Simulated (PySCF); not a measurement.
Isomers of C2H4N2. Isolated molecules, 0 K electronic values unless said otherwise. One relaxed conformer stands for each flexible species; it need not be the lowest. Strings in code marks are SMILES.

Method: r2SCAN-D4/def2-TZVP (PySCF). All candidates: neutral, multiplicity 1. Excitations are Tamm–Dancoff values on a coarser integration grid. The basis has no diffuse functions, so Rydberg states are missing or too high.

```
Item                   Result
-------------------  --------
HOMO–LUMO gap         4.16 eV
HOMO                 -6.41 eV
S1 excitation (TDA)   4.28 eV
```

Task: Name which member has these values.
A) `NC#CN`
B) `N=C=CN`
C) `[H]/N=C\N=C` (C–N–C–N torsion 67°)
D) `CN=C=N`

Result: C, `[H]/N=C\N=C` (C–N–C–N torsion 67°). The others give `CN=C=N`: 6.58 eV, -6.61 eV, 6.73 eV; `NC#CN`: 5.99 eV, -4.95 eV, 5.93 eV; `N=C=CN`: 3.60 eV, -4.82 eV, 3.69 eV
